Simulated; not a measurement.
Initial-state core-level shifts of the mendelevium ion Md+ when its valence configuration changes from [Rn] 5f13 7s1. Method: non-relativistic Kohn-Sham, r2SCAN, spin-polarised, spherical densities, point nucleus; open shells are filled with parallel spins first (spin-orbit coupling, left out, can overturn this in heavy ions); meta-GGA in the generalised Kohn-Sham scheme; relativity is left out, which matters for an element this heavy; computed with a radial shooting solver on a logarithmic mesh with Libxc functionals. Shifts are changes of the shell-averaged eigenvalues in eV (positive: less bound); the change of the density at the nucleus, which sets a Mossbauer isomer shift, is in e/bohr^3, on a base of 7.459e+05.

[
 {"valence": "5f12 7s1 7p1", "2p": "-10.878", "4f": "-11.147", "5s": "-10.701", "6p": "-6.349", "density at nucleus": "+18.46"},
 {"valence": "5f14", "2p": "+9.493", "4f": "+9.754", "5s": "+9.464", "6p": "+5.673", "density at nucleus": "-24.53"},
 {"valence": "5f12.5 7s1 7p0.5", "2p": "-5.405", "4f": "-5.539", "5s": "-5.337", "6p": "-3.223", "density at nucleus": "+8.88"},
 {"valence": "5f13 6d1", "2p": "+2.420", "4f": "+2.403", "5s": "+2.426", "6p": "+2.254", "density at nucleus": "-12.54"},
 {"valence": "5f13 7p1", "2p": "-1.087", "4f": "-1.087", "5s": "-1.086", "6p": "-1.064", "density at nucleus": "-10.51"},
 {"valence": "5f10.5 6d2 7s1 7p0.5", "2p": "-19.895", "4f": "-20.666", "5s": "-19.257", "6p": "-8.596", "density at nucleus": "+39.98"},
 {"valence": "5f12 6d1 7s1", "2p": "-7.139", "4f": "-7.439", "5s": "-6.983", "6p": "-2.974", "density at nucleus": "+15.13"},
 {"valence": "5f12.5 6d0.5 7s1", "2p": "-3.583", "4f": "-3.729", "5s": "-3.519", "6p": "-1.548", "density at nucleus": "+7.57"},
 {"valence": "5f11 7s2 7p1", "2p": "-21.541", "4f": "-22.070", "5s": "-21.009", "6p": "-11.874", "density at nucleus": "+54.95"}
]

Time and hardware: 10 timed runs behind this took 0.34 to 0.39 s of wall time each (median 0.37 s), on one thread (processor not recorded).
